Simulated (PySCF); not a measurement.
Compounds:
1. `C/C(C=O)=C/C=C/[SiH2]C#N`, C7H9NOSi
2. `[C@@H]1(F)C(=C)C1`, C4H5F
3. `O=Cc1ccc(N[SiH3])cc1`, C7H9NOSi
4. `C=CP([SiH3])C(C)=O`, C4H9OPSi
5. `C[C@H]1[SiH2]C=C1C#CC(N)=O`, C7H9NOSi
6. SMILES O=CN[SiH2]c1ccccc1, C7H9NOSi

Fast rotation and ring inversion assumed for equivalent nuclei, relativity neglected, single conformer, in vacuum. GIAO PBE0/pcSseg-1 shieldings; geometry from GFN2-xTB; PySCF.

Chemical shifts δ = σref − σ; 1H (σref 31.72), 13C (σref 186.93) against TMS, all at this level. Acid and N–H amide carbonyl carbons lie up to 10 ppm further downfield in solution (hydrogen bonding). Shifts are as computed. Against solution values, carbons near 30 ppm lie about +3 ppm off and those near 130 ppm about +5 ppm. Of 1211 compounds with measured shifts, 218 miss one by over three times the rms of a fit or turn the order of signals round; such compounds aren't used in these exercises. Groups on amide-type nitrogens are kept apart (slow C–N rotation). OH and NH positions are gas-phase values without hydrogen bonding to other molecules.

Problem. Which show a 13C signal above 185 ppm?

Solution. 1 (199.7: aldehyde carbonyl carbon); 3 (192.8: aldehyde carbonyl carbon); 4 (223.8: carbonyl carbon).

Problem. Which show a 13C signal between 60 and 100 ppm?

Solution. 2 (70.5: three-membered-ring carbon); 5 (95.4, 84.9: alkyne carbon).

Problem. Which give exactly 5 13C signals?

Solution. 3 (δ 192.8, 157.4, 139.2, 132.2, 118.2); 6 (δ 168.3, 140.5, 138.4, 136.2, 133.6).

Cost: 6 timed runs behind this (PBE0/pcSseg-1 NMR shielding; inputs of 10 to 19 atoms) needed 16 to 75 s of wall time each (median 60 s), on one thread of Arm Neoverse N1 or Arm Neoverse V1 (where recorded). Some hosts were shared, so the times are rough.
